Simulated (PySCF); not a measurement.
W(C(OH)H)(CO)5, C6H2O6W (singlet state).
Bonds: W1–C2, W1–C6, W1–C8, W1–C10, W1–C12, W1–C14, C2–O3, C6–O7, C8–O9, C10–O11, C12–O13, C14–O15. Hydrogens: H4 on C2; H5 on O3.

The closed-shell ground state was solved at several levels (PySCF, density fitting, gas phase). Geometry: PBE0-D3(BJ)/def2-SVP; no solvent, vibrations or thermal averaging. Atoms past krypton carry effective core potentials; spin–orbit coupling is left out.

```
                         level  basis functions  HOMO (eV)  LUMO (eV)  gap (eV)  dipole (D)
 KT2/pcSseg-1 (def2-TZVP on W)              254      -5.67      -3.26      2.41        4.45
PBE0/pcSseg-1 (def2-TZVP on W)              254      -6.37      -2.42      3.95        4.58
```

Q: Estimate the row for CAM-B3LYP/def2-SVPD, a basis of 309 functions; the other rows only guide the guess.

A: HOMO -7.42 eV, LUMO -1.45 eV, gap 5.97 eV, dipole 4.49 D.

Q: Over all these levels, which gives the widest orbital gap and which the narrowest?

A: CAM-B3LYP/def2-SVPD (range-separated hybrid) has the widest, 5.97 eV, and KT2/pcSseg-1 (def2-TZVP on W) (GGA) the narrowest, 2.41 eV. Functional and basis both differ between the two, so the spread mixes both effects.

Q: How far do the dipole and the HOMO energy spread over the levels?

A: The dipole runs from 4.45 to 4.58 D (mean 4.50 D) and the HOMO from -7.42 to -5.67 eV.

Wall times with 15 atoms in the input: KT2/pcSseg-1 W:def2-TZVP NMR shielding, 3.5 min; PBE0/pcSseg-1 W:def2-TZVP NMR shielding, 4 min; TDDFT CAM-B3LYP/def2-SVPD, 34 min. They ran on one thread of Intel Xeon at 2.5 GHz. This isn't a like-for-like benchmark. The hosts were shared, so the times are rough.
